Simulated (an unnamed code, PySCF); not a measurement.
Donor–acceptor adduct: BFH2 (SMILES BF) (first 4 atoms) with NH3 (SMILES N); geometry from B3LYP-D3(BJ)/def2-TZVP, rigid monomers moved along the line of their centres of mass till B1···N5 is 1.52 Å.
(charge 0, multiplicity 1):
```csv
atom,x (Å),y (Å),z (Å)
B,-0.1265,-0.3731,1.4373
F,0.9369,0.3792,0.9221
H,-1.2210,0.0935,1.2095
H,-0.0257,-1.5662,1.2531
N,0.0908,-0.1772,2.9308
H,0.0406,0.8063,3.1849
H,0.9980,-0.5328,3.2217
H,-0.6335,-0.6812,3.4344
```

Monomers are frozen at their geometry in the pair; levels with a basis set take the counterpoise correction.

Correlated levels freeze the cores. CBS: X⁻³ extrapolation of the correlation energy, Hartree–Fock from the larger set.

The values were computed with the unnamed code with Gaussian orbitals; PySCF for the dispersion terms.

The comparison value is -1423.1 meV (MP2/CBS(aug-cc-pVDZ, aug-cc-pVTZ) + ΔCCSD(T)/aug-cc-pVDZ). It is a level with limits of its own, not the exact answer.

Task: Order these levels by how close they come to the comparison value for the interaction energy, closest first: B3LYP/def2-TZVPPD, PBE/def2-TZVPPD, PBE-D4/def2-TZVPPD, B3LYP-D3(BJ)/def2-TZVPPD. Give each level's value less the comparison value.

Result: PBE/def2-TZVPPD (-1.4 meV), B3LYP-D3(BJ)/def2-TZVPPD (17.9 meV), PBE-D4/def2-TZVPPD (-50.6 meV), B3LYP/def2-TZVPPD (107.3 meV)
